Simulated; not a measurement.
C₁₂H₂₄O₁₈Sn₆ (started as a model of: [RSn(O)(O2CR')]6, R = H, R' = Me). The state is a singlet with charge 0. Geometry PBE-D4/def2-SVP.

Cartesian coordinates in Å:
```
Sn 1.528 -0.915 1.809
O 2.157 -0.008 -0.009
Sn 1.531 1.750 -1.030
O -0.461 2.072 -0.358
Sn -1.501 1.494 1.404
O -0.466 -0.231 2.099
O 0.461 -2.072 0.359
Sn 1.501 -1.493 -1.404
O 0.466 0.232 -2.098
Sn -1.528 0.916 -1.808
O -2.157 0.009 0.010
Sn -1.531 -1.750 1.031
O 3.230 -2.283 1.536
O 3.128 -2.787 -0.680
C 3.626 -2.886 0.487
C 4.831 -3.788 0.637
O 1.046 -2.470 3.291
O -1.040 -3.136 2.668
C 0.003 -3.193 3.397
C -0.014 -4.201 4.525
O 3.235 1.391 -2.377
O 3.142 -0.856 -2.726
C 3.631 0.305 -2.911
C 4.779 0.411 -3.891
O 1.040 3.136 -2.669
O -1.046 2.471 -3.291
C -0.002 3.192 -3.398
C 0.015 4.199 -4.528
O -3.128 2.788 0.681
O -3.230 2.284 -1.536
C -3.626 2.886 -0.486
C -4.833 3.786 -0.636
O -3.142 0.857 2.727
O -3.235 -1.390 2.378
C -3.630 -0.304 2.912
C -4.779 -0.409 3.891
H 2.370 0.044 2.960
H 4.881 -4.202 1.660
H 4.810 -4.592 -0.121
H 5.744 -3.180 0.467
H -0.507 -3.736 5.403
H -0.606 -5.089 4.238
H 1.016 -4.482 4.812
H 2.375 2.959 -0.146
H 5.344 -0.538 -3.932
H 4.360 0.608 -4.900
H 5.437 1.258 -3.625
H 0.501 3.728 -5.407
H -1.014 4.484 -4.811
H 0.613 5.084 -4.245
H -0.942 2.675 2.521
H -4.883 4.201 -1.659
H -5.745 3.177 -0.466
H -4.813 4.590 0.123
H -5.350 0.536 3.923
H -5.430 -1.264 3.633
H -4.359 -0.592 4.902
H 0.942 -2.674 -2.520
H -2.370 -0.044 -2.959
H -2.375 -2.958 0.146
```

In the def2 sets Sn takes a core potential; there is no spin–orbit coupling. B3LYP takes the VWN-RPA correlation. Single mean-field runs in def2-SVP, def2-TZVP are fitted with def2-universal-jkfit.

(1) Estimate the orbital energies around the gap (eV) with PBE-D4/def2-SVP, PBE-D4/def2-TZVP, r2SCAN-D4/def2-SVP, B3LYP-D4/def2-SVP, PBE0-D4/def2-TZVP.

## Answers

(1) 
```tsv
orbital	PBE-D4/def2-SVP	PBE-D4/def2-TZVP	r2SCAN-D4/def2-SVP	B3LYP-D4/def2-SVP	PBE0-D4/def2-TZVP
HOMO−9	-6.81	-6.89	-7.20	-8.07	-8.42
HOMO−8	-6.68	-6.81	-7.13	-8.06	-8.42
HOMO−7	-6.68	-6.81	-7.12	-8.05	-8.41
HOMO−6	-6.65	-6.78	-7.09	-8.04	-8.38
HOMO−5	-6.54	-6.60	-6.91	-7.76	-8.09
HOMO−4	-6.54	-6.59	-6.91	-7.76	-8.09
HOMO−3	-6.49	-6.56	-6.86	-7.68	-8.03
HOMO−2	-6.37	-6.48	-6.82	-7.68	-7.93
HOMO−1	-6.36	-6.48	-6.81	-7.68	-7.93
HOMO	-6.28	-6.41	-6.73	-7.66	-7.92
LUMO	-2.14	-2.27	-2.00	-1.59	-1.43
LUMO+1	-1.64	-1.77	-1.41	-0.97	-0.81
LUMO+2	-1.34	-1.47	-1.12	-0.65	-0.49
LUMO+3	-1.33	-1.46	-1.11	-0.64	-0.47
LUMO+4	-1.18	-1.31	-0.96	-0.39	-0.22
LUMO+5	-1.17	-1.30	-0.95	-0.38	-0.20
```

Wall time of the runs with 60 atoms in the input: PBE-D4/def2-SVP single point, 4.5 s; r2SCAN-D4/def2-SVP single point, 6.5 s; B3LYP-D4/def2-SVP single point, 8 s; PBE-D4/def2-TZVP single point, 8.6 s; PBE0-D4/def2-TZVP single point, 17 s. They ran on one NVIDIA H100 GPU, with 4 threads of AMD EPYC 7R13. Launch command: `dft run in.yaml --threads 4 --pin off --events-out ev --progress --plain --max-ram 46080MiB --backend cuda --devices 0, --max-vram 37GiB`. The times give a sense of scale, and aren't a controlled comparison. The hosts and some GPUs were shared, and the program was a development build.
